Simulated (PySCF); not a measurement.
Computed vibrations of [Sm(CH3)3(H2O)]−

[Sm(CH3)3(H2O)]− (singlet in the valence; each metal's 4f electrons, 6 of them, lie in its core potential, out of spins and levels). PySCF 2.14.0, RKS PBE0, Sm lcecp-0-SVP with ECP52, C def2-SVP, H def2-SVP, O def2-SVP; non-relativistic Hamiltonian with scalar-relativistic core potentials where named; density fitting; no spin-orbit coupling. Central differences of gradients.

```xyz
16

Sm    0.1368   -0.1368   -0.0755
C     1.0331    2.1368    1.1790
H     1.8053    2.5662    0.5007
H     0.5455    3.0238    1.6386
H     1.6145    1.6892    2.0191
C    -2.1368   -1.0331    1.1790
H    -2.5662   -1.8053    0.5007
H    -1.6892   -1.6145    2.0191
H    -3.0238   -0.5455    1.6386
C     1.6896   -1.6896   -1.7043
H     1.5193   -1.5193   -2.7923
H     2.7856   -1.5405   -1.5708
H     1.5405   -2.7856   -1.5708
O    -1.7120    1.7120    0.0096
H    -0.9256    2.0358    0.5274
H    -2.0358    0.9256    0.5274
```

Run from Python with OMP_NUM_THREADS=4. Where DIIS fails, smearing, a level shift and second-order steps follow.
It took 13 min on 4 threads of Intel(R) Xeon(R) Processor @ 2.50GHz (Skylake/Cascade Lake) (shared host).

**Question.** What are the harmonic wavenumbers and infrared intensities?

**Answer.** Modes are labelled in Cs; negative numbers are unstable modes, those under 60 cm⁻¹ near the noise; a finer grid moves soft modes by up to 10 cm⁻¹.
```
cm⁻¹  km/mol  symmetry
 -52       –       a''
 -36       –       a''
  45    25.4        a'
  57     2.5        a'
  61     7.0       a''
  69     0.5       a''
  70     0.9        a'
 152    17.6        a'
 214    16.8       a''
 218     1.0        a'
 257    10.8        a'
 260     1.3       a''
 285    68.6        a'
 292   113.1        a'
 320    16.5       a''
 326   121.0       a''
 362   108.2        a'
 391   158.3        a'
 729    74.5       a''
 927   257.1        a'
 945    14.2       a''
1070     1.4        a'
1101     9.2        a'
1102     8.9       a''
1420     1.9       a''
1423     3.2        a'
1423     0.7       a''
1424     4.7        a'
1425     1.9       a''
1426     0.4        a'
1670    49.8        a'
2930   108.0        a'
2933   147.2       a''
2935    45.6        a'
3006    29.6       a''
3007     1.7        a'
3008   241.7        a'
3009   113.2       a''
3029     4.8       a''
3030   163.5        a'
3284   402.9        a'
3297   772.2       a''
```

**Question.** Is this a minimum?

**Answer.** Probably not: 2 unstable, though so soft as to be near the noise; the lowest moves the atoms so:
```
Sm   0.00  0.00  0.00
C   -0.01  0.00  0.02
H    0.01 -0.03  0.03
H    0.01  0.02  0.01
H   -0.05 -0.02  0.03
C    0.00 -0.01 -0.02
H   -0.03  0.01 -0.03
H   -0.02 -0.05 -0.03
H    0.02  0.01 -0.01
C   -0.01 -0.01  0.00
H   -0.42 -0.42  0.00
H   -0.01  0.38 -0.41
H    0.38 -0.01  0.41
O    0.02  0.02  0.00
H    0.03  0.00  0.00
H    0.00  0.03  0.00
```

An lcecp potential fixes the number of 4f electrons, so in runs with it no electron can move into or out of that shell.
